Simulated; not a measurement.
System: sum formula SiN3H7, net charge 0, singlet state. SMILES: N[SiH](N)N

Atoms: Si1, N2, N3, N4, H5, H6, H7, H8, H9, H10, H11. Bonds: Si1-N2, Si1-N3, Si1-N4, Si1-H5, N2-H6, N2-H7, N3-H8, N3-H9, N4-H10, N4-H11.

Optimised bond lengths (Å) and angles (degrees) at several levels: HF/def2-TZVP with the program; SVWN5/def2-TZVP with the program; PBE/def2-TZVP with the program; B3LYP-D3(BJ)/def2-TZVP with the program; PBE0/def2-TZVP with the program.

| coordinate | HF/def2-TZVP | SVWN5/def2-TZVP | PBE/def2-TZVP | B3LYP-D3(BJ)/def2-TZVP | PBE0/def2-TZVP |
|---|---|---|---|---|---|
| Si1-N2 | 1.709 | 1.709 | 1.732 | 1.720 | 1.716 |
| Si1-N3 | 1.704 | 1.705 | 1.726 | 1.714 | 1.711 |
| Si1-H5 | 1.480 | 1.501 | 1.500 | 1.485 | 1.491 |
| N2-H6 | 0.994 | 1.017 | 1.016 | 1.007 | 1.007 |
| N2-H7 | 0.994 | 1.018 | 1.017 | 1.008 | 1.007 |
| N2-Si1-N3 | 104.9 | 103.4 | 103.5 | 104.1 | 104.0 |
| N2-Si1-N4 | 121.4 | 123.9 | 124.1 | 122.8 | 123.2 |
